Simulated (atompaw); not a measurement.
**Scattering properties, PAW (atompaw) potential for Au**

Au (Z = 79), PAW, made with atompaw 4.2.0.5 (PBEsol, scalar-relativistic). Core [Kr] 4d10 4f14, reference 5s2 5p6 5d10 6s0.75 6p0 (charge +0.25). Waves: 5s (bound); 6s (bound); 5p (bound); 6p (bound, empty); 5d (bound); 5d channel at 1.25 Ry. Local part: troulliermartins scheme with l = 3 at 0 Ry, radius 2.00 bohr. Core correction: smooth core density matched at 1.10 bohr. Augmentation charge: sinc compensation charge, radius 1.90 bohr; PAW radius 2.10 bohr; waves and projectors: bloechl.

The phase is arctan(r·u′/u) with u = r·R(r), unwrapped; energies in Ry, scanned from -10 to 5 Ry. A pole is an energy at which the radial function vanishes at the test radius. The pseudo phase is shifted by a multiple of π to meet the all-electron one at the reference energy, and phase errors are pseudo minus all-electron; the curves can meet again beyond the range given. Levels narrower than the energy grid can be missing from the lists of poles.

Problem. For each channel, where are the poles, and over which energies does the pseudopotential scatter like the atom?

Solution.

```json
{"channel": "s", "radius (bohr)": "2.10", "reference energy (Ry)": "-0.56", "poles, all-electron": "-8.06, 4.24", "poles, pseudo": "-8.06, 3.90", "unbroken range about the reference energy with phases within 0.05 rad": "the whole range", "phase error 1 Ry above the reference energy (rad)": "-0.004"}
{"channel": "p", "radius (bohr)": "2.10", "reference energy (Ry)": "-0.15", "poles, all-electron": "-4.34", "poles, pseudo": "-4.34", "unbroken range about the reference energy with phases within 0.05 rad": "the whole range", "phase error 1 Ry above the reference energy (rad)": "-0.001"}
{"channel": "d", "radius (bohr)": "2.10", "reference energy (Ry)": "-0.65", "poles, all-electron": "0.30", "poles, pseudo": "0.30", "unbroken range about the reference energy with phases within 0.05 rad": "the whole range", "phase error 1 Ry above the reference energy (rad)": "-0.000"}
```

Phases in the p channel:

| E (Ry) | all-electron | pseudo |
| --- | --- | --- |
| -10.00 | 1.407 | 1.407 |
| -9.76 | 1.404 | 1.404 |
| -9.52 | 1.401 | 1.401 |
| -9.28 | 1.399 | 1.399 |
| -9.04 | 1.396 | 1.395 |
| -8.80 | 1.392 | 1.392 |
| -8.56 | 1.389 | 1.389 |
| -8.32 | 1.385 | 1.385 |
| -8.08 | 1.381 | 1.381 |
| -7.84 | 1.377 | 1.377 |
| -7.60 | 1.372 | 1.372 |
| -7.36 | 1.366 | 1.366 |
| -7.12 | 1.360 | 1.360 |
| -6.88 | 1.353 | 1.353 |
| -6.64 | 1.345 | 1.345 |
| -6.40 | 1.336 | 1.336 |
| -6.16 | 1.324 | 1.324 |
| -5.92 | 1.309 | 1.309 |
| -5.68 | 1.288 | 1.288 |
| -5.44 | 1.255 | 1.255 |
| -5.20 | 1.195 | 1.194 |
| -4.96 | 1.033 | 1.032 |
| -4.72 | -0.127 | -0.127 |
| -4.48 | -1.443 | -1.443 |
| -4.24 | -1.620 | -1.620 |
| -4.00 | -1.685 | -1.685 |
| -3.76 | -1.722 | -1.722 |
| -3.52 | -1.747 | -1.747 |
| -3.28 | -1.766 | -1.767 |
| -3.04 | -1.784 | -1.784 |
| -2.80 | -1.800 | -1.800 |
| -2.56 | -1.815 | -1.816 |
| -2.32 | -1.831 | -1.832 |
| -2.08 | -1.848 | -1.848 |
| -1.84 | -1.866 | -1.866 |
| -1.60 | -1.885 | -1.886 |
| -1.36 | -1.907 | -1.907 |
| -1.12 | -1.932 | -1.932 |
| -0.88 | -1.960 | -1.961 |
| -0.64 | -1.994 | -1.994 |
| -0.40 | -2.034 | -2.034 |
| -0.16 | -2.083 | -2.083 |
| 0.08 | -2.145 | -2.145 |
| 0.32 | -2.223 | -2.223 |
| 0.56 | -2.326 | -2.327 |
| 0.80 | -2.465 | -2.466 |
| 1.04 | -2.652 | -2.654 |
| 1.28 | -2.899 | -2.902 |
| 1.52 | -3.195 | -3.201 |
| 1.76 | -3.499 | -3.507 |
| 2.00 | -3.763 | -3.771 |
| 2.24 | -3.967 | -3.975 |
| 2.48 | -4.118 | -4.126 |
| 2.72 | -4.231 | -4.238 |
| 2.96 | -4.316 | -4.322 |
| 3.20 | -4.381 | -4.388 |
| 3.44 | -4.433 | -4.440 |
| 3.68 | -4.476 | -4.482 |
| 3.92 | -4.511 | -4.517 |
| 4.16 | -4.540 | -4.547 |
| 4.40 | -4.566 | -4.572 |
| 4.64 | -4.588 | -4.595 |
| 4.88 | -4.607 | -4.614 |

The atompaw run behind this needed 8.9 s of wall time on one thread (processor not recorded).
